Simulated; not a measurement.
C₄H₁₀N (SMILES CC[N]CC), doublet, geometry from GFN2-xTB; B3LYP5/6-31G*.

Here is a job for the program.
Input:
```yaml
crystal:
  periodic: [false, false, false]
  atoms:
    - {symbol: C, position_ang: [2.41420175, -0.34345025, 0.14281502]}
    - {symbol: C, position_ang: [1.16763974, 0.52810595, 0.01830074]}
    - {symbol: N, position_ang: [0.01087284, -0.26216530, -0.10568121]}
    - {symbol: C, position_ang: [-1.20234091, 0.30860639, 0.31898561]}
    - {symbol: C, position_ang: [-2.38670022, -0.31966492, -0.41012277]}
    - {symbol: H, position_ang: [2.38461120, -0.90155214, 1.07484248]}
    - {symbol: H, position_ang: [2.44819262, -1.05167500, -0.67956766]}
    - {symbol: H, position_ang: [3.31033945, 0.27177488, 0.12601803]}
    - {symbol: H, position_ang: [1.10811988, 1.25155756, 0.85321283]}
    - {symbol: H, position_ang: [1.26205032, 1.13676036, -0.90043657]}
    - {symbol: H, position_ang: [-1.21851915, 1.41038286, 0.21983953]}
    - {symbol: H, position_ang: [-1.31345080, 0.10260467, 1.40003588]}
    - {symbol: H, position_ang: [-2.34651313, -1.40001468, -0.30873072]}
    - {symbol: H, position_ang: [-2.34420222, -0.07278670, -1.46760732]}
    - {symbol: H, position_ang: [-3.32354026, 0.04652218, 0.00229041]}
basis:
  gaussian:
    orbitals: 6-31G*
hamiltonian:
  xc: b3lyp5
magnetization: {spin_polarized: true, initial_magnetization: 1}
accuracy: high
```

What the program printed (banner, timings and long lists left out):

```
Functional definition: B3LYP5
2383 factors; integrals over basis functions are off by at most 8.4e-9 eV
mean field evaluation 1: about -5787.0774 eV, gradient 4.2e1 eV
mean field evaluation 2: about -5784.1301 eV, gradient 4.8e1 eV
mean field evaluation 4: about -5795.5251 eV, gradient 2.5e0 eV
mean field evaluation 8: about -5795.7594 eV, gradient 1.1e-1 eV
mean field evaluation 16: about -5795.7595 eV, gradient 7.8e-5 eV
mean field -5795.75947719 eV, -212.9902322800 hartree, gradient 3.1e-8 eV, S^2 0.753697; 0 other end points of the search recorded, 0 dependent functions left out
reference -5795.75951751 eV, -212.9902337617 hartree; 21, 20 occupied and 74, 75 virtual orbitals, 2383 factors
Total energy: -5795.75951751 eV, -212.9902337617 hartree
```
